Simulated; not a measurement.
Results of a calculation; reference values are marked as such.
Cn, configuration [Rn] 5f14 6d10 7s2 (a chosen configuration; the ground configuration is not known). Code: a radial shooting solver on a logarithmic mesh with Libxc functionals. Model: Dirac Kohn-Sham, BLYP, spin-unpolarised, spherical densities, finite nucleus; Fermi nuclear charge, rms radius 6.07 fm (estimated from 0.836 A^(1/3) + 0.57 fm).

Unscreened Slater integrals over Kohn-Sham orbitals (hartree). Large and small components are both included.

integral            value
F0(6d5/2,6d5/2)   0.49653
F2(6d5/2,6d5/2)   0.25776
F4(6d5/2,6d5/2)   0.17059
F0(6d5/2,7s1/2)   0.40983
G2(6d5/2,7s1/2)   0.15247
F0(6d5/2,6d3/2)   0.51852
F2(6d5/2,6d3/2)   0.26928
G2(6d5/2,6d3/2)   0.26752
G4(6d5/2,6d3/2)   0.17775
F0(6d5/2,6p3/2)   0.57943
F2(6d5/2,6p3/2)   0.28052
G1(6d5/2,6p3/2)   0.31945
G3(6d5/2,6p3/2)   0.19990
F0(7s1/2,7s1/2)   0.36485
F0(7s1/2,6d3/2)   0.42064
G2(7s1/2,6d3/2)   0.13449
F0(7s1/2,6p3/2)   0.44635
G1(7s1/2,6p3/2)  0.062511
F0(6d3/2,6d3/2)   0.54376
F2(6d3/2,6d3/2)   0.28529
F0(6d3/2,6p3/2)   0.61584
F2(6d3/2,6p3/2)   0.31167
G1(6d3/2,6p3/2)   0.37469
G3(6d3/2,6p3/2)   0.23429
F0(6p3/2,6p3/2)   0.73017
F2(6p3/2,6p3/2)   0.39950

The run behind this took 0.28 s of wall time on one thread (processor not recorded).
